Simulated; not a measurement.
fac-Sm(maa)3 (C15H21O9Sm). The state is a sextet with charge 0. Geometry r2SCAN-D4/def2-SVP, basis def2-TZVP.

```xyz
46

C    -2.237   -2.777   -0.098
C    -3.286   -3.576   -0.826
C    -1.957   -3.067    1.241
C    -0.981   -2.367    1.995
C     0.138   -2.135    4.053
C    -1.090    2.047   -2.602
C    -0.995    2.490   -4.039
C    -1.823    2.812   -1.690
C    -1.962    2.450   -0.326
C    -2.898    2.966    1.772
C     3.085   -1.285   -1.087
C     3.896   -2.388   -1.714
C     3.736   -0.207   -0.481
C     3.042    0.869    0.130
C     3.191    2.925    1.267
O    -1.661   -1.861   -0.784
O    -0.840   -2.801    3.260
O    -0.264   -1.412    1.600
O    -0.472    0.965   -2.308
O    -2.723    3.292    0.397
O    -1.456    1.451    0.246
O     1.812   -1.418   -1.158
O     3.841    1.819    0.647
O     1.796    1.010    0.231
Sm   -0.042   -0.286   -0.450
H    -4.066   -2.891   -1.196
H    -2.829   -4.042   -1.715
H    -3.745   -4.352   -0.200
H    -2.493   -3.870    1.747
H     0.109   -2.624    5.035
H    -0.097   -1.065    4.154
H     1.140   -2.232    3.609
H     0.067    2.630   -4.302
H    -1.377    1.686   -4.689
H    -1.548    3.418   -4.239
H    -2.329    3.719   -2.019
H    -3.534    3.757    2.188
H    -1.931    2.940    2.298
H    -3.384    1.986    1.887
H     3.629   -3.346   -1.239
H     3.621   -2.477   -2.778
H     4.979   -2.226   -1.628
H     4.825   -0.164   -0.470
H     3.994    3.586    1.615
H     2.574    2.595    2.117
H     2.544    3.455    0.551
```

```tsv
run	HOMO (eV)	LUMO (eV)
A	-8.50	-0.22
B	-5.17	-4.60
C	-5.43	-4.18
D	-6.32	-2.54
```

In the def2 sets Sm takes a core potential; there is no spin–orbit coupling. Single mean-field runs in def2-TZVP are fitted with def2-universal-jkfit. With an open 4f shell the SCF may have ended on a state above the lowest.

HOMO and LUMO are taken over both spins.

**Question.** The runs used PBE, PBE0, r2SCAN, ωB97X-V. Estimate which is which.

**Answer.** A ωB97X-V (range-separated); B PBE (0 % exact exchange); C r2SCAN (0 % exact exchange); D PBE0 (25 % exact exchange). Exact exchange lowers occupied and raises empty levels; among semilocal functionals meta-GGAs tend to open the gap a little, and such runs are hard to tell apart. The gap grows from 0.57 eV (PBE) to 8.28 eV (ωB97X-V).

Cost: 4 timed runs behind this (inputs of 46 atoms) took 44 s to 1.7 min of wall time each, on one NVIDIA H100 GPU, with 5 threads of AMD EPYC 7R13. For example: r2SCAN-D4/def2-TZVP single point, 44 s; wB97X-V/def2-TZVP single point, 1.7 min. Launch command: `dft run in.yaml --threads 5 --pin off --events-out ev --progress --plain --max-ram 66560MiB --backend cuda --devices 0, --max-vram 37GiB`. The times give a sense of scale, and aren't a controlled comparison. The hosts and some GPUs were shared, and the program was a development build.
